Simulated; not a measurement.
Problem. Charge is removed step by step from the 7s up level of the dubnium ion Db2+, starting from [Rn] 5f14 6d2 7s(up 1, down 0). All-electron calculation, scalar-relativistic Kohn-Sham, PBEsol, spin-polarised, spherical densities, point nucleus; open shells are filled with parallel spins first (spin-orbit coupling, left out, can overturn this in heavy ions). Program: a radial shooting solver on a logarithmic mesh with Libxc functionals. At the starting occupation the eigenvalue is -21.635 eV. Estimate the energy to remove one whole electron from this level, the eigenvalue at the end, and how far E(n) bends from a straight line.

Solution. Delta-SCF 25.365 eV; final eigenvalue -29.149 eV; the deviation from the straight line is -0.939 eV at 0.5 electron removed, the largest on the grid computed. Slater's transition state (half an electron removed) gives 25.374 eV. Integrating minus the eigenvalue over the occupation (Janak's theorem) gives 25.380 eV. In this scalar-relativistic scheme the density is built from large components alone, so the theorem holds only approximately. The mean slope of the eigenvalue, de/dn, is 7.51 eV per electron. Ionisation energy of Db2+ in the NIST Atomic Spectra Database: 23 eV (theoretical).

Timing: 11 timed runs behind this took 0.45 to 0.47 s of wall time each (median 0.46 s), on one thread (processor not recorded).
